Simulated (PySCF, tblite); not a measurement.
Isomers of [C7H16P]+ (charge +1). Calculated harmonic vibrations of the isolated species, GFN2-xTB (tblite), most abundant isotopes, no scaling. The method is semi-empirical: single wavenumbers can be off by several per cent or more. Modes of hydrogen on phosphorus can be 10 to 20 % off. One conformer each.

Electronic energies: PBE0/pcSseg-1 single points on the GFN2-xTB geometries (PySCF, gas phase).

```json
{"SMILES": "C[P+]1(C)CCCCC1", "electronic energy, lowest = 0 (kcal/mol)": "0.0"}
{"SMILES": "CCC[P@+]1(C)C[C@@H]1C", "electronic energy, lowest = 0 (kcal/mol)": "39.8"}
{"SMILES": "CC[P@@H+]1CCC[C@@H]1C", "electronic energy, lowest = 0 (kcal/mol)": "17.7"}
{"SMILES": "C[PH+]1CCCCCC1", "electronic energy, lowest = 0 (kcal/mol)": "18.4"}
```

Question: How do GFN2-xTB zero-point energies change the relative energies?

Answer: 
```csv
SMILES,ZPE (kcal/mol),of it from modes above 1550 cm⁻¹,electronic (kcal/mol),"with ZPE, lowest = 0 (kcal/mol)",lowest mode (cm⁻¹),rings
C[P+]1(C)CCCCC1,133.6,68.3,0.0,0.0,102,1
CC[P@@H+]1CCC[C@@H]1C,133.4,67.7,17.7,17.6,58,1
C[PH+]1CCCCCC1,133.9,67.3,18.4,18.8,106,1
CCC[P@+]1(C)C[C@@H]1C,132.1,68.9,39.8,38.3,58,1
```

The zero-point energies span 1.8 kcal/mol, from `CCC[P@+]1(C)C[C@@H]1C` to `C[PH+]1CCCCCC1`. The order is unchanged.

Question: And how do the electronic energies of GFN2-xTB itself compare?

Answer: `C[P+]1(C)CCCCC1` 0.0; `CC[P@@H+]1CCC[C@@H]1C` 11.7; `C[PH+]1CCCCCC1` 11.1; `CCC[P@+]1(C)C[C@@H]1C` 40.4 kcal/mol, lowest = 0. Against the energies above, taken from the same isomer `C[P+]1(C)CCCCC1`, the largest difference is 7.3 kcal/mol.

Question: What do entropy and thermal enthalpy add at 298.15 K and 1 bar (rigid rotor, harmonic oscillator, one conformer each)?

Answer: 
| SMILES | point group | symmetry number | S (cal/(mol K)) | H − H(0) (kcal/mol) | ZPE + H − H(0) − TS (kcal/mol) |
| --- | --- | --- | --- | --- | --- |
| C[P+]1(C)CCCCC1 | Cs | 1 | 96.3 | 7.04 | 111.9 |
| CC[P@@H+]1CCC[C@@H]1C | C1 | 1 | 98.3 | 7.07 | 111.2 |
| C[PH+]1CCCCCC1 | C1 | 1 | 94.0 | 6.66 | 112.6 |
| CCC[P@+]1(C)C[C@@H]1C | C1 | 1 | 103.7 | 7.83 | 109.0 |

Wall time of the runs with 24 atoms in the input, where recorded: PBE0/pcSseg-1 NMR shielding in PySCF (4 runs), 45 s to 2.8 min each. They ran on one thread of Intel Xeon Platinum 8488C (where recorded). Each time covers all that its run computed. Some hosts were shared, so the times are rough.
